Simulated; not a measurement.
Problem. Ionisation of the uranium ion U18+, [Xe] 4f14 5d6, to [Xe] 4f14 5d5 as the strength of local exchange is varied. All-electron calculation, scalar-relativistic Kohn-Sham, Slater X-alpha exchange (alpha = 2/3 is LDA exchange), no correlation, spin-polarised, spherical densities, finite nucleus; open shells are filled with parallel spins first (spin-orbit coupling, left out, can overturn this in heavy ions); Fermi nuclear charge, rms radius 5.8571 fm. Program: a radial shooting solver on a logarithmic mesh with Libxc functionals.

| alpha | E(U18+) (hartree) | exchange (hartree) | IE (eV) | -e of the level emptied (eV) | <r> of it (bohr) |
|---|---|---|---|---|---|
| 0.667 | -27833.7749 | -435.6279 | 430.43 | 417.31 (5d) | 0.8043 |
| 0.772 | -27902.9901 | -505.3473 | 435.82 | 422.77 (5d) | 0.7989 |
| 0.825 | -27937.9870 | -540.6571 | 438.56 | 425.54 (5d) | 0.7962 |
| 0.936 | -28011.4122 | -614.8643 | 444.33 | 431.38 (5d) | 0.7906 |
| 0.964 | -28029.9616 | -633.6381 | 445.79 | 432.86 (5d) | 0.7892 |
| ? | -28065.7670 | -669.9072 | 448.62 | 435.72 (5d) | 0.7866 |

Which alpha was used in the last row?

Solution. alpha = 1.018. NIST Atomic Spectra Database: 431 +/- 3 eV (theoretical). The Delta-SCF value meets it near alpha = 0.68. Open shells are spherical and high-spin; term and fine-structure splittings are not resolved. Spin-orbit splitting is averaged out at the scalar-relativistic level.

Cost: 12 timed runs behind this took 0.31 to 0.33 s of wall time each (median 0.32 s), on one thread (processor not recorded).
